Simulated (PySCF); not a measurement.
C₅H₇F, SMILES C=C(/C=C/C)F. Atoms are numbered in the order given.

```xyz
13

C     -0.8340    -2.2213     0.0000
C     -0.0689    -1.1248     0.0000
F      1.2639    -1.2547     0.0000
C     -0.5356     0.2514     0.0000
C      0.2790     1.3172     0.0000
C     -0.1702     2.7359     0.0000
H     -1.9195    -2.1269     0.0000
H     -0.3833    -3.2143     0.0000
H     -1.6224     0.3822     0.0000
H      1.3593     1.1341     0.0000
H      0.2179     3.2727    -0.8821
H     -1.2665     2.8214     0.0000
H      0.2179     3.2727     0.8821
```
Charge 0, spin multiplicity 1.

The structure is a stationary point at PBE0-D3(BJ)/def2-SVP. The values are those of a single conformer.

Vertical ionisation energy (IE) and electron affinity (EA) in eV. Rows of orbital energies are one-electron estimates. Where ΔSCF, EOM or ADC give a negative EA the extra electron is unbound and the value depends on the basis.

```
level                                           IE     EA
--------------------------------------------  ----  -----
−ε(HOMO), −ε(LUMO), M06-2X/def2-TZVP (PySCF)  7.77  -0.01
−ε(HOMO), −ε(LUMO), PBE/def2-TZVP (PySCF)      [?]    [?]
```

Task: Fill in the missing entries. (Estimate from the structure and the level; the computed values follow.)

Result: 
- −ε(HOMO), −ε(LUMO), PBE/def2-TZVP (PySCF), IE: 5.61
- −ε(HOMO), −ε(LUMO), PBE/def2-TZVP (PySCF), EA: 1.75
